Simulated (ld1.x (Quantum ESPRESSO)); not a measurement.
**Ba (Z = 56): TM pseudisation with BP86, scalar-relativistic reference atom.**

The input file (ld1.x (Quantum ESPRESSO) 7.5):

```
&input
   title='Ba', zed=56., rel=1, dft='BP', iswitch=3,
   config='[Xe] 5d0 6s1 6p0',
   nld=3, rlderiv=4.05, eminld=-5.0, emaxld=5.0, deld=0.02
 /
 &inputp
   pseudotype=2, tm=.true., lloc=0,
   nlcc=.false.,
   file_pseudopw='Ba.UPF', file_wfcaegen='ae.wfc', file_wfcncgen='nc.wfc', file_beta='beta', file_chi='chi'
 /
3
5P  2  1   6.00   0.00  1.90  1.90  0.0
5D  3  2   0.00   0.00  3.75  3.75  0.0
5S  1  0   2.00   0.00  1.90  1.90  0.0
 &test
   configts(1)='5s2 5p6 5d0 6s1 6p0'
 /
```

Command:

```bash
ld1.x < Ba.in > Ba.out
```

The program printed (shortened: banner, matrices, multipoles, cross overlaps and the repeated all-electron block are left out):

```
Program LD1 v.7.5
     --------------------------- All-electron run ----------------------------

     Ba
     scalar relativistic calculation

     atomic number is 56.00
     dft =BP   lsd =0 sic =0 latt =0  beta=0.20 tr2=1.0E-14
     Exchange-correlation= BP
                           (   1   1   1   1   0   0   0)
     mesh =1251 r(mesh) =  99.44933 a.u. xmin = -7.00 dx = 0.01250
     1 Ry =  13.60569312 eV, c = 137.03599908

     n l     nl                  e(Ry)          e(Ha)          e(eV)
     1 0     1S 1( 2.00)     -2739.4728     -1369.7364    -37272.4261
     2 0     2S 1( 2.00)      -433.3542      -216.6771     -5896.0847
     2 1     2P 1( 6.00)      -388.6362      -194.3181     -5287.6645
     3 0     3S 1( 2.00)       -91.8171       -45.9085     -1249.2352
     3 1     3P 1( 6.00)       -77.4822       -38.7411     -1054.1987
     4 0     4S 1( 2.00)       -18.3551        -9.1776      -249.7342
     4 1     4P 1( 6.00)       -13.7316        -6.8658      -186.8278
     3 2     3D 1(10.00)       -56.6617       -28.3308      -770.9217
     5 0     5S 1( 2.00)        -2.9011        -1.4506       -39.4718
     5 1     5P 1( 6.00)        -1.7983        -0.8992       -24.4675
     4 2     4D 1(10.00)        -7.0202        -3.5101       -95.5142
     5 2     5D 1( 0.00)        -0.5306        -0.2653        -7.2191
     6 0     6S 1( 1.00)        -0.5712        -0.2856        -7.7709
     6 1     6P 1( 0.00)        -0.3762        -0.1881        -5.1190

     final scf error:  9.6E-16 reached in  21 iterations

     Etot =  -16273.378293 Ry,   -8136.689146 Ha, -221410.591123 eV

     Ekin =   17179.875091 Ry,    8589.937546 Ha,  233744.108381 eV
     Encl =  -39350.965112 Ry,  -19675.482556 Ha, -535397.155405 eV
     Eh   =    6295.025539 Ry,    3147.512769 Ha,   85648.185682 eV
     Exc  =    -397.313811 Ry,    -198.656905 Ha,   -5405.729781 eV

     normalization and overlap integrals

     s(1S/1S) =  1.000000  <r> =   0.0256  <r2> =    0.0009  r(max) =   0.0164
     s(2S/2S) =  1.000000  <r> =   0.1097  <r2> =    0.0142  r(max) =   0.0930
     s(2P/2P) =  1.000000  <r> =   0.0962  <r2> =    0.0113  r(max) =   0.0742
     s(3S/3S) =  1.000000  <r> =   0.2919  <r2> =    0.0974  r(max) =   0.2657
     s(3P/3P) =  1.000000  <r> =   0.2899  <r2> =    0.0974  r(max) =   0.2591
     s(4S/4S) =  1.000000  <r> =   0.6738  <r2> =    0.5123  r(max) =   0.6217
     s(4P/4P) =  1.000000  <r> =   0.7155  <r2> =    0.5822  r(max) =   0.6535
     s(3D/3D) =  1.000000  <r> =   0.2666  <r2> =    0.0839  r(max) =   0.2148
     s(5S/5S) =  1.000000  <r> =   1.6356  <r2> =    3.0072  r(max) =   1.4728
     s(5P/5P) =  1.000000  <r> =   1.9119  <r2> =    4.1447  r(max) =   1.6689
     s(4D/4D) =  1.000000  <r> =   0.8004  <r2> =    0.7443  r(max) =   0.6957
     s(5D/5D) =  1.000000  <r> =   3.1030  <r2> =   11.3359  r(max) =   2.3980
     s(6S/6S) =  1.000000  <r> =   4.3011  <r2> =   20.6858  r(max) =   3.8561
     s(6P/6P) =  1.000000  <r> =   5.3176  <r2> =   31.6254  r(max) =   4.7691

     ------------------------ End of All-electron run ------------------------

     --------------------- Generating NC pseudopotential ---------------------

      Generating local pot.: lloc=0, matching radius rcloc =   1.9000

      Wfc   5P  rcut= 1.915  Using Troullier-Martins method

      Wfc   5D  rcut= 3.761  Using Troullier-Martins method

     ------------------- End of pseudopotential generation -------------------

     Computing logarithmic derivative in   4.02860
     Message from routine run_pseudo:
     Warning: convergence not achieved

       Warning: n=3, l=1 expected 1 nodes, found 0
       Setting wfc to zero for this iteration
       (This warning will only be printed once per wavefunction)

     Computing logarithmic derivative in   4.02860
     Computing the partial wave expansion
       no projector for channel:   0
     R is outside the sphere for l=    1 j= 0.00
     R is outside the sphere for l=    2 j= 0.00

     ---------------------- Testing the pseudopotential ----------------------

     Ba
     scalar relativistic calculation

     atomic number is 56.00   valence charge is 10.00
     dft =BP   lsd =0 sic =0 latt =0  beta=0.20 tr2=1.0E-14
     mesh =1251 r(mesh) =  99.44933 xmin = -7.00 dx = 0.01250

     n l     nl             e AE (Ry)        e PS (Ry)    De AE-PS (Ry)
     1 0     5S   1( 2.00)       -2.90113       -2.90113        0.00001
     2 1     5P   1( 6.00)       -1.79833       -1.79834        0.00001
     3 2     5D   1( 0.00)       -0.53059       -0.53059        0.00000
     2 0     6S   1( 1.00)       -0.57115       -0.57920        0.00804  !
     3 1     6P   1( 0.00)       -0.37624       -0.11287       -0.26337  !

     eps = 5.5E-12  iter =201

     Etot =  -16273.378293 Ry,   -8136.689146 Ha, -221410.591123 eV
     Etotps =   -50.702991 Ry,     -25.351496 Ha,    -689.849339 eV

     Ekin =      12.035080 Ry,       6.017540 Ha,     163.745600 eV
     Encl =     -92.402286 Ry,     -46.201143 Ha,   -1257.197146 eV
     Ehrt =      35.524261 Ry,      17.762130 Ha,     483.332190 eV
     Ecxc =      -6.863446 Ry,      -3.431723 Ha,     -93.381943 eV
     Epseu=       1.003400 Ry,       0.501700 Ha,      13.651959 eV

     ---------------------- End of pseudopotential test ----------------------
```

Generation and configuration tests took about 7 s on one core of a shared server CPU.

Transferability test of the new file with ld1.x, input:

```
&input
   title='Ba', zed=56., rel=1, dft='BP', iswitch=2,
   config='[Xe] 5d0 6s1 6p0'
 /
 &test
   file_pseudo='Ba.UPF', nconf=8,
   configts(1)='5s2 5p6 5d0 6s1 6p0',
   configts(2)='5s2 5p6 5d0 6s2 6p0',
   configts(3)='5s2 5p6 5d0 6s0 6p0',
   configts(4)='5s2 5p6 5d0 6s1.5 6p0',
   configts(5)='5s1 5p6 5d0 6s2 6p0',
   configts(6)='5s2 5p6 5d1 6s0 6p0',
   configts(7)='5s2 5p6 5d0 6s1 6p1',
   configts(8)='5s2 5p6 5d1 6s1 6p0'
 /
```

```bash
ld1.x < Ba.test.in > Ba.test.out
```

Pseudopotential blocks of its output, shortened (energy terms left out; the distinct warnings before each block abridged to one line each):

```
     Warning: convergence not achieved
     Warning: n=3, l=1 expected 1 nodes, found 0
     ---------------------- Testing the pseudopotential ----------------------

     n l     nl             e AE (Ry)        e PS (Ry)    De AE-PS (Ry)
     1 0     5S   1( 2.00)       -2.90113       -2.90113        0.00001
     2 1     5P   1( 6.00)       -1.79833       -1.79834        0.00001
     3 2     5D   1( 0.00)       -0.53059       -0.53059        0.00000
     2 0     6S   1( 1.00)       -0.57115       -0.57920        0.00804  !
     3 1     6P   1( 0.00)       -0.37624       -0.11287       -0.26337  !

     eps = 7.9E-11  iter =201

     Etot =  -16273.378292 Ry,   -8136.689146 Ha, -221410.591122 eV
     Etotps =   -50.702991 Ry,     -25.351496 Ha,    -689.849339 eV

     ---------------------- End of pseudopotential test ----------------------

          Warning: convergence not achieved
     ---------------------- Testing the pseudopotential ----------------------

     n l     nl             e AE (Ry)        e PS (Ry)    De AE-PS (Ry)
     1 0     5S   1( 2.00)       -2.48165       -2.47696       -0.00468
     2 1     5P   1( 6.00)       -1.38230       -1.37794       -0.00436
     3 2     5D   1( 0.00)       -0.15678       -0.15427       -0.00251
     2 0     6S   1( 2.00)       -0.24643       -0.25058        0.00415
     3 1     6P   1( 0.00)       -0.09651       -0.09651        0.00000

     eps = 6.0E-12  iter =201

     Etot =  -16273.784079 Ry,   -8136.892039 Ha, -221416.112123 eV
     Etotps =   -51.114790 Ry,     -25.557395 Ha,    -695.452145 eV
     dEtot_ae =      -0.405786 Ry
     dEtot_ps =      -0.411799 Ry,   Delta E=       0.006013 Ry

     ---------------------- End of pseudopotential test ----------------------

          Warning: convergence not achieved
     ---------------------- Testing the pseudopotential ----------------------

     n l     nl             e AE (Ry)        e PS (Ry)    De AE-PS (Ry)
     1 0     5S   1( 2.00)       -3.38868       -3.39632        0.00764  !
     2 1     5P   1( 6.00)       -2.27886       -2.28579        0.00694  !
     3 2     5D   1( 0.00)       -0.94785       -0.95244        0.00459
     2 0     6S   1( 0.00)       -0.89147       -0.90738        0.01591  !
     3 1     6P   1( 0.00)       -0.64743       -0.19423       -0.45320  !

     eps = 1.4E-10  iter =201

     Etot =  -16272.641783 Ry,   -8136.320891 Ha, -221400.570399 eV
     Etotps =   -49.955190 Ry,     -24.977595 Ha,    -679.674991 eV
     dEtot_ae =       0.736510 Ry
     dEtot_ps =       0.747801 Ry,   Delta E=      -0.011291 Ry

     ---------------------- End of pseudopotential test ----------------------

          Warning: convergence not achieved
     ---------------------- Testing the pseudopotential ----------------------

     n l     nl             e AE (Ry)        e PS (Ry)    De AE-PS (Ry)
     1 0     5S   1( 2.00)       -2.68154       -2.67896       -0.00259
     2 1     5P   1( 6.00)       -1.58083       -1.57845       -0.00239
     3 2     5D   1( 0.00)       -0.33581       -0.33439       -0.00142
     2 0     6S   1( 1.50)       -0.40432       -0.41023        0.00590  !
     3 1     6P   1( 0.00)       -0.23156       -0.23156        0.00000

     eps = 7.4E-11  iter =201

     Etot =  -16273.621871 Ry,   -8136.810936 Ha, -221413.905179 eV
     Etotps =   -50.950067 Ry,     -25.475034 Ha,    -693.210983 eV
     dEtot_ae =      -0.243579 Ry
     dEtot_ps =      -0.247076 Ry,   Delta E=       0.003498 Ry

     ---------------------- End of pseudopotential test ----------------------

          Warning: convergence not achieved
     ---------------------- Testing the pseudopotential ----------------------

     n l     nl             e AE (Ry)        e PS (Ry)    De AE-PS (Ry)
     1 0     5S   1( 1.00)       -3.25527       -3.24243       -0.01284  !
     2 1     5P   1( 6.00)       -2.10849       -2.09669       -0.01180  !
     3 2     5D   1( 0.00)       -0.72090       -0.71185       -0.00905  !
     2 0     6S   1( 2.00)       -0.67665       -0.68565        0.00899  !
     3 1     6P   1( 0.00)       -0.44666       -0.44542       -0.00125

     eps = 9.3E-12  iter =201

     Etot =  -16270.924367 Ry,   -8135.462183 Ha, -221377.203760 eV
     Etotps =   -48.262800 Ry,     -24.131400 Ha,    -656.648851 eV
     dEtot_ae =       2.453926 Ry
     dEtot_ps =       2.440191 Ry,   Delta E=       0.013735 Ry

     ---------------------- End of pseudopotential test ----------------------

          Warning: convergence not achieved
     ---------------------- Testing the pseudopotential ----------------------

     n l     nl             e AE (Ry)        e PS (Ry)    De AE-PS (Ry)
     1 0     5S   1( 2.00)       -2.76595       -2.77407        0.00812  !
     2 1     5P   1( 6.00)       -1.67341       -1.68023        0.00683  !
     3 2     5D   1( 1.00)       -0.44116       -0.44498        0.00382
     2 0     6S   1( 0.00)       -0.50095       -0.51088        0.00992  !
     3 1     6P   1( 0.00)       -0.31688       -0.31688        0.00000

     eps = 5.4E-11  iter =201

     Etot =  -16273.327052 Ry,   -8136.663526 Ha, -221409.893955 eV
     Etotps =   -50.644661 Ry,     -25.322331 Ha,    -689.055722 eV
     dEtot_ae =       0.051241 Ry
     dEtot_ps =       0.058330 Ry,   Delta E=      -0.007089 Ry

     ---------------------- End of pseudopotential test ----------------------

          Warning: convergence not achieved
     Warning: n=1, l=0 expected 0 nodes, found 1
     Warning: n=2, l=0 expected 1 nodes, found 0
     Warning: n=2, l=1 expected 0 nodes, found 1
     ---------------------- Testing the pseudopotential ----------------------

     n l     nl             e AE (Ry)        e PS (Ry)    De AE-PS (Ry)
     1 0     5S   1( 2.00)       -2.56628       -0.00000       -2.56628  !
     2 1     5P   1( 6.00)       -1.46468       -0.00212       -1.46256  !
     3 2     5D   1( 0.00)       -0.21705       -0.21705        0.00000
     2 0     6S   1( 1.00)       -0.28953       -0.00000       -0.28953  !
     3 1     6P   1( 1.00)       -0.13362       -0.00000       -0.13362  !

     eps = 6.3E-01  iter =201

     Etot =  -16273.631449 Ry,   -8136.815724 Ha, -221414.035490 eV
     Etotps =    -2.616321 Ry,      -1.308160 Ha,     -35.596855 eV
     dEtot_ae =      -0.253156 Ry
     dEtot_ps =      48.086671 Ry,   Delta E=     -48.339827 Ry

     ---------------------- End of pseudopotential test ----------------------

          Warning: convergence not achieved
     ---------------------- Testing the pseudopotential ----------------------

     n l     nl             e AE (Ry)        e PS (Ry)    De AE-PS (Ry)
     1 0     5S   1( 2.00)       -2.39022       -2.22997       -0.16025  !
     2 1     5P   1( 6.00)       -1.29817       -1.17967       -0.11850  !
     3 2     5D   1( 1.00)       -0.10839       -0.09705       -0.01134  !
     2 0     6S   1( 1.00)       -0.21580       -0.00000       -0.21580  !
     3 1     6P   1( 0.00)       -0.08063       -0.08063        0.00000

     eps = 2.4E-05  iter =201

     Etot =  -16273.684910 Ry,   -8136.842455 Ha, -221414.762860 eV
     Etotps =   -50.838737 Ry,     -25.419368 Ha,    -691.696250 eV
     dEtot_ae =      -0.306617 Ry
     dEtot_ps =      -0.135745 Ry,   Delta E=      -0.170872 Ry

     ---------------------- End of pseudopotential test ----------------------
```
